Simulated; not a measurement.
Computed with an electronic-structure code on PBE0-D4/def2-TZVP structures; ΔE is electronic, products minus reactants. CCSD(T)/CBS adds triple-zeta CCSD(T) − MP2 to the extrapolated MP2 energy (def2 sets, frozen cores). This one scheme is used for every species. DFT in def2-TZVPP. B3LYP here is the variant with VWN-RPA as its local correlation; programs differ in this. For Ga outer-core shells are correlated without core-valence functions, which leaves a few kJ/mol of doubt a bond. Scalar relativity is left out up to krypton. Each species was taken in one conformer, which may not be the lowest.

`C[N](C)[Ga]([NH2])[OH]` + H₂O → `[NH2][Ga]([OH])[OH]` + `CNC`  (formal hydrolysis of a Ga–N bond)

```json
{"level": "PBE-D4", "ΔE (kJ/mol)": "-24.4", "difference from CCSD(T)/CBS": "-4.3"}
{"level": "r2SCAN-D4", "ΔE (kJ/mol)": "-29.0", "difference from CCSD(T)/CBS": "-8.9"}
{"level": "PBE0-D4", "ΔE (kJ/mol)": "-24.5", "difference from CCSD(T)/CBS": "-4.4"}
{"level": "B3LYP-D4", "ΔE (kJ/mol)": "-25.3", "difference from CCSD(T)/CBS": "-5.2"}
{"level": "ωB97X-V", "ΔE (kJ/mol)": "-29.9", "difference from CCSD(T)/CBS": "-9.8"}
{"level": "B2PLYP", "ΔE (kJ/mol)": "-32.7", "difference from CCSD(T)/CBS": "-12.6"}
{"level": "PBE", "ΔE (kJ/mol)": "-32.2", "difference from CCSD(T)/CBS": "-12.1"}
{"level": "r2SCAN", "ΔE (kJ/mol)": "-31.4", "difference from CCSD(T)/CBS": "-11.3"}
{"level": "B3LYP", "ΔE (kJ/mol)": "-37.6", "difference from CCSD(T)/CBS": "-17.5"}
{"level": "SCS-MP2/def2-TZVPP", "ΔE (kJ/mol)": "-26.9", "difference from CCSD(T)/CBS": "-6.8"}
{"level": "CCSD/def2-TZVPP", "ΔE (kJ/mol)": "-26.4", "difference from CCSD(T)/CBS": "-6.3"}
{"level": "HF/def2-QZVPP", "ΔE (kJ/mol)": "-45.3", "difference from CCSD(T)/CBS": "-25.2"}
{"level": "SCS-MP2/def2-QZVPP", "ΔE (kJ/mol)": "-25.3", "difference from CCSD(T)/CBS": "-5.2"}
{"level": "HF/CBS(def2)", "ΔE (kJ/mol)": "-45.3", "difference from CCSD(T)/CBS": "-25.2"}
{"level": "MP2/CBS(def2)", "ΔE (kJ/mol)": "-18.2", "difference from CCSD(T)/CBS": "1.9"}
{"level": "CCSD/CBS(def2)", "ΔE (kJ/mol)": "-22.9", "difference from CCSD(T)/CBS": "-2.8"}
{"level": "CCSD(T)/CBS", "ΔE (kJ/mol)": "-20.1", "difference from CCSD(T)/CBS": "0"}
```

Largest T1 diagnostic among the species: 0.013.

In def2-TZVPP, CCSD(T) changes the Hartree–Fock value by +21.6 kJ/mol (the triples alone add +2.7 kJ/mol) and MP2 changes it by +23.5 kJ/mol. The D4 term adds +12.4 kJ/mol with B3LYP and +7.1 kJ/mol with PBE0; it sums over pairs of atoms, weighted by their polarisabilities, and B3LYP, whose exchange is more repulsive, gets the larger term.

CCSD(T)/CBS has its own doubt, a few kJ/mol and more with outer-core shells, so smaller differences from it don't rank the levels.

Wall times of runs on species here (3 to 15 atoms): CCSD(T)/def2-QZVPP single point, 1.4 s on 2 threads; PBE0-D4/def2-TZVPP single point (4 runs), 0.2 to 2.6 s each on 2 to 4 threads, plus one NVIDIA H100 GPU for one of the runs; r2SCAN-D4/def2-TZVPP single point (4 runs), 0.45 to 4.8 s each on 2 to 4 threads, plus one NVIDIA H100 GPU for one of the runs; wB97X-V/def2-TZVPP single point (4 runs), 0.5 to 4.9 s each on 2 to 4 threads, plus one NVIDIA H100 GPU for one of the runs; PBE0-D4/def2-TZVP relaxation (4 runs), 0.8 to 23 s each on 2 to 4 threads, plus one NVIDIA H100 GPU for one of the runs; PBE0-D4/def2-TZVP vibrational analysis (3 runs), 0.8 to 74 s each on 2 to 4 threads. The processor was AMD EPYC 7R13 (where recorded). Some hosts and some GPUs were shared, so the times are rough. The program was a development build.
